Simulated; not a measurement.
The numbers below are computed, except where a source is named.
The nobelium ion No23+, configuration [Xe] 4f14 5d10 6s1. Level of theory: non-relativistic Kohn-Sham, TPSS, spin-polarised, spherical densities, point nucleus; open shells are filled with parallel spins first (spin-orbit coupling, left out, can overturn this in heavy ions); meta-GGA in the generalised Kohn-Sham scheme; relativity is left out, which matters for an element this heavy (a radial shooting solver on a logarithmic mesh with Libxc functionals).

Radial electron density D(r) = 4 pi r^2 rho(r):

```
   r/bohr * D(r) (the largest magnitude, 193, reaches the edge; | marks zero)
0.0009887 | *
 0.001142 |  *
 0.001308 |   *
 0.001511 |    *
 0.001731 |     *
 0.001999 |      *
  0.00229 |        *
 0.002645 |          *
  0.00303 |             *
 0.003472 |               *
 0.004009 |                   *
 0.004593 |                      *
 0.005305 |                         *
 0.006078 |                             *
 0.007019 |                                *
 0.008042 |                                  *
 0.009287 |                                    *
  0.01064 |                                     *
  0.01229 |                                     *
  0.01408 |                                    *
  0.01626 |                                   *
  0.01863 |                                  *
  0.02134 |                                   *
  0.02465 |                                      *
  0.02824 |                                          *
  0.03261 |                                               *
  0.03736 |                                                   *
  0.04315 |                                                      *
  0.04943 |                                                      *
  0.05709 |                                                   *
  0.06541 |                                                *
  0.07554 |                                               *
  0.08654 |                                                 *
  0.09915 |                                                    *
   0.1145 |                                                      *
   0.1312 |                                                   *
   0.1515 |                                            *
   0.1736 |                                      *
   0.2005 |                                     *
   0.2297 |                                        *
   0.2652 |                                         *
   0.3039 |                                     *
   0.3509 |                           *
   0.4021 |                  *
   0.4643 |             *
    0.532 |             *
   0.6095 |            *
   0.7039 |          *
   0.8064 |      *
   0.9314 |   *
    1.067 | *
    1.232 |*
    1.412 *
     1.63 *
    1.868 *
    2.157 *
    2.472 *
```

D(r) has 4 maxima, at r = 0.0112, 0.0456, 0.113, 0.259 bohr, and minima at 0.0186, 0.0743, 0.193 bohr, inside which lie 1.89, 11.45, 31.09 electrons.

The run behind this took 0.24 s of wall time on one thread (processor not recorded).
